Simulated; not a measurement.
Es XLI, configuration [Kr] 4d10 4f13.

All-electron calculation, scalar-relativistic Kohn-Sham, LDA (Slater exchange, Perdew-Wang correlation), spin-polarised, spherical densities, finite nucleus; open shells are filled with parallel spins first (spin-orbit coupling, left out, can overturn this in heavy ions); Fermi nuclear charge, rms radius 5.85 fm (estimated from 0.836 A^(1/3) + 0.57 fm). Program: a radial shooting solver on a logarithmic mesh with Libxc functionals.

Energy parts (hartree):
total: -32926.2426
kinetic: 40150.2426
electron-nucleus: -81386.8922
Hartree: 8776.1883
exchange-correlation: -465.7812

Orbitals (lengths in bohr, moments of r in powers of bohr; r(max) is where P^2 peaks):
orbital,occ.,eigenvalue (hartree),r(max),<r^4>,<1/r>,<r^2>
1s down,1,-5157.688,0.007072,1.314e-07,140.7,0.0002116
1s up,1,-5157.688,0.007072,1.314e-07,140.7,0.0002116
2s up,1,-1035.218,0.04299,0.00001729,33.24,0.003126
2s down,1,-1035.215,0.04299,0.00001729,33.24,0.003126
2p up,3,-846.6742,0.03756,0.00001703,26.56,0.002914
2p down,3,-846.6710,0.03756,0.00001703,26.57,0.002914
3s up,1,-305.3095,0.1222,0.0006030,12.19,0.01999
3s down,1,-305.2567,0.1222,0.0006028,12.19,0.01998
3p up,3,-253.7467,0.1268,0.0007601,10.34,0.02206
3p down,3,-253.6898,0.1267,0.0007598,10.34,0.02206
3d up,5,-214.0783,0.1039,0.0005895,9.505,0.01845
3d down,5,-214.0326,0.1039,0.0005891,9.506,0.01844
4s up,1,-116.5730,0.2692,0.01107,5.428,0.08846
4s down,1,-116.4976,0.2692,0.01108,5.426,0.08848
4p up,3,-99.39695,0.2902,0.01546,4.705,0.1039
4p down,3,-99.32740,0.2902,0.01547,4.704,0.1039
4d up,5,-84.07831,0.2908,0.01789,4.283,0.1095
4d down,5,-84.01008,0.2908,0.01791,4.282,0.1096
4f up,7,-68.83820,0.2455,0.01590,3.980,0.09852
4f down,6,-68.76003,0.2455,0.01594,3.978,0.09862

The highest occupied level is 4f down at -1871.1 eV. For comparison, the ionisation energy in NIST's Atomic Spectra Database is 1780 eV (theoretical). In exact Kohn-Sham theory the highest level is minus the ionisation energy, but local and semilocal functionals leave it too shallow, through self-interaction and a potential that decays too fast; potentials with the right tail come closer. The density falls to 0.001 e/bohr^3 at r = 0.97 bohr. The electron density at the nucleus is 1.247e+07 e/bohr^3 (large components only). The spin density at the nucleus is -30.67 e/bohr^3 (1s -0.01, 2s -8.67, 3s -50.53, 4s 28.53).

Time and hardware: the run behind this needed 0.26 s (wall time) on one thread (processor not recorded).
